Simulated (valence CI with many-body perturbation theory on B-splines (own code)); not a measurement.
Results of a calculation; reference values are marked as such.
# A CI+MBPT run for Ds⁷⁰⁺

Level of theory: relativistic CI+MBPT: four valence electrons over a frozen Dirac-Fock core [Kr], radial functions for each j: 6 s, 6 p, 5 d, 5 f, 1 g, with the one-electron correlation potential Σ1 (screened to all orders), the two-electron term Σ2, the three-electron term Σ3, Breit, model QED; selected single and double excitations, second order for the rest, scaled by the run's own slope (own B-spline code, finite nucleus).

Command, and the settings that its task file holds:

```sh
python run_cv.py task.json out
```

```
atom Ds  Z=110  mass_number=282  rms_radius_fm=6.0522
core [Kr]
valence 4d4
avg = 1
basis = S
breit = 1
cap = 10000
capref = 1200
cscale = 1
de = 0.0
dress = 0
eps = 2e-08
extrap = 1
h = 0.27
hh = 1
l2 = 3
lcore = 1
maxit = 60
n2 = 5
natural = 1
nlev = 21
nno = [3, 3, 3, 3, 1]
nroot = 26
nsp = [3, 3, 2, 2, 0]
pt2 = 1
qed = 1
rpa = 1
s1 = 1
s2 = 1
s3 = 1
screen = 1
tol = 2e-05
whole = 1
```

It took 9.4 s on 1 thread of Intel(R) Xeon(R) 6975P-C (Granite Rapids), with other jobs on the host.

Log. The first blocks belong to the next ion, which gives the ionisation energy. Fields: 2J, parity (1 odd), roots, reference size, generating configurations, candidates as configurations/state functions, variational space P, stored matrix elements, Davidson steps; e2 is the range of second-order energies in hartree. The first line gives the box (bohr), its intervals, the orbitals and the steps of their self-consistent field. Window is the range of levels sought, series limit the energy at which the first omitted orbital would enter, core excitation an estimate of the first excitation out of the core, left out the lowest levels not solved, and shifts from estimates the range by which levels moved from their first estimate, all in cm⁻¹.

```
rmax 2.1 intervals 55 orbitals 40 references ['4d4', '4d3 4f', '4d2 4f2', '4d 4f3', '4d3 5s'] scf 3 t 0.7
2J=3 par=0 roots 2 ref 43 generators 2 cand 790/1906 P 431/999 nnz 0 it 0
2J=3 par=0 roots 2 ref 43 generators 6 cand 1032/2559 P 670/1669 nnz 0 it 4
   second order: generators 9 cand 1132/2639 e2 -0.00001 -0.00000
reference levels 697, estimated 19, window 1981084 1/cm; series limit 20013555, core excitation 2476355
2J=0 par=0 roots 2 ref 26 generators 3 cand 1187/2254 P 865/1560 nnz 0 it 4
2J=0 par=0 roots 2 ref 26 generators 8 cand 2727/6326 P 1088/2124 nnz 0 it 4
   second order: generators 8 cand 2504/5762 e2 -0.00001 -0.00000
2J=2 par=0 roots 2 ref 44 generators 4 cand 2414/16111 P 771/3555 nnz 3.1e+06 it 4
2J=2 par=0 roots 2 ref 44 generators 8 cand 2904/17943 P 1043/5191 nnz 5.4e+06 it 4
   second order: generators 8 cand 2632/16307 e2 -0.00002 -0.00001
2J=8 par=0 roots 2 ref 85 generators 3 cand 788/4998 P 577/3606 nnz 3.5e+06 it 4
2J=8 par=0 roots 2 ref 85 generators 8 cand 3105/31357 P 1025/6886 nnz 1e+07 it 5
   second order: generators 10 cand 2657/28077 e2 -0.00003 -0.00002
2J=4 par=0 roots 2 ref 78 generators 3 cand 2592/24693 P 584/3606 nnz 3.2e+06 it 4
2J=4 par=0 roots 2 ref 78 generators 9 cand 3149/28015 P 1046/6998 nnz 9.7e+06 it 5
   second order: generators 10 cand 2687/24623 e2 -0.00003 -0.00002
2J=6 par=0 roots 2 ref 77 generators 4 cand 2605/28298 P 500/3600 nnz 3.5e+06 it 4
2J=6 par=0 roots 2 ref 77 generators 8 cand 3177/32099 P 970/7344 nnz 1.2e+07 it 4
   second order: generators 9 cand 2707/28355 e2 -0.00003 -0.00002
left out: unestimated 3461671, estimated 2338639, shifts from estimates 0 to 18
operators 2.0
```

The Davidson iterations converged. The settings are bad on purpose, so the numbers may not be properties of the ion.

The last digits are not significant, and no measured levels were compared; by estimate large intervals hold to a few tenths of a per cent, small ones and those within an open d or f shell to about a per cent. The list stops below the first excitations out of the core. Only levels of the ground parity were solved; by the run's estimate the other parity begins above the list, which can be wrong where configurations are misplaced.

| Quantity | Value |
| --- | --- |
| Valence energy | -800.9622 hartree |
| Ionisation energy | 5301.4 eV (NIST: 5300 ± 60 eV (theoretical)) |
| Reference configurations for the orbitals | 4d4, 4d3 4f, 4d2 4f2, 4d 4f3, 4d3 5s |
| Radial orbitals | 40 |
| Box radius | 2.103 bohr |
| Largest variational space | 7344 |
| Lowest levels | (4d3/2^4) J=0 0.00, (4d3/2^3 4d5/2) J=1 138.53, (4d3/2^3 4d5/2) J=4 147.66, (4d3/2^3 4d5/2) J=2 150.20, (4d3/2^3 4d5/2) J=3 152.28 eV |

Levels are named by their leading jj configuration (3d3/2^4 stands for four electrons in 3d with j = 3/2), which in mixed levels can hold well under half, so a name can repeat and another be missing.
